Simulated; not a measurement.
Mean bond length (Å) of eight boron compounds: PBE-D3(BJ) beside PBE0-D3(BJ), computed with an electronic-structure code for isolated molecules in the bases named; differences from unrounded values. The eight are the first of their class met in an unordered collection, after screening for sound electronic states; none was chosen by its value. Each level has its own optimised geometry.

```tsv
molecule	basis	PBE0-D3(BJ)	PBE-D3(BJ)	difference
C2H4BF2N, SMILES NB(F)/C=C\F	def2-SVP	1.242	1.252	0.010
C2H6BClO, SMILES CCB(O)Cl	def2-SVP	1.270	1.279	0.009
C₂H₆BFO₂, SMILES CCOB(F)O	def2-SVP	1.221	1.232	0.010
B(Cl)(Me)(NCO) (C2H3BClNO), SMILES CB(Cl)N=C=O	def2-SVP	1.301	1.311	0.009
B(H)(F)2(HOMe) (CH5BF2O), SMILES CO.B(F)F (of its parts, which are bonded in the computed structure), neutral, multiplicity 1	def2-SVP	1.260	1.274	0.014
B(H)2(Me)(HOMe) (C₂H₉BO), SMILES BC.CO (of its parts, which are bonded in the computed structure), neutral, multiplicity 1	def2-SVP	1.227	1.237	0.010
B(OH)(OMe)(NH2) (CH₆BNO₂), SMILES COB(N)O	def2-SVP	1.184	1.194	0.010
C₂H₅BClN, SMILES ClB(C=C)N	def2-SVP	1.265	1.274	0.009
```

PBE-D3(BJ) lies below PBE0-D3(BJ) in 0 and above it in 8 of the eight; the mean signed difference is 0.010 and the largest 0.014 Å.
